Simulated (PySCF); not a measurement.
C₈H₁₀OSe.
InChI=1S/C8H10OSe/c1-9-7-3-5-8(10-2)6-4-7/h3-6H,1-2H3

Torsions of this conformer, `[CH3:1][O:2][c:3]1[cH:4][cH:5][c:6]([Se:7][CH3:8])[cH:9][cH:10]1`: C1–O2–C3–C4 180°, C5–C6–Se7–C8 -1°.

The closed-shell ground state was solved at several levels (PySCF, density fitting, gas phase). One conformer (not necessarily the lowest) at the PBE0-D3(BJ)/def2-SVP geometry, without solvent, vibrations or thermal averaging. Relativistic effects, spin–orbit coupling among them, are left out although an element past zinc is present.

```json
{"level": "CAM-B3LYP/def2-SVPD", "basis functions": "304", "total energy (Eh)": "-2786.9924", "HOMO (eV)": "-6.75", "LUMO (eV)": "0.65", "gap (eV)": "7.40", "dipole (D)": "0.90"}
{"level": "PBE0/pcSseg-1", "basis functions": "244", "total energy (Eh)": "-2786.5903", "HOMO (eV)": "-5.57", "LUMO (eV)": "-0.33", "gap (eV)": "5.24", "dipole (D)": "0.89"}
```

**Question.** Estimate the row for mPW1PW91/pcSseg-1, a basis of 244 functions; the other rows only guide the guess.

**Answer.** Total energy -2787.4221 Eh, HOMO -5.60 eV, LUMO -0.35 eV, gap 5.25 eV, dipole 0.88 D.

**Question.** How far do the dipole and the HOMO energy spread over the levels?

**Answer.** The dipole runs from 0.88 to 0.90 D (mean 0.89 D) and the HOMO from -6.75 to -5.57 eV.

Wall time of the runs with 20 atoms in the input: PBE0/pcSseg-1 NMR shielding, 68 s; mPW1PW91/pcSseg-1 NMR shielding, 70 s; TDDFT CAM-B3LYP/def2-SVPD, 5.2 min. They ran on one thread (processor not recorded). The times give a sense of scale, and aren't a controlled comparison.
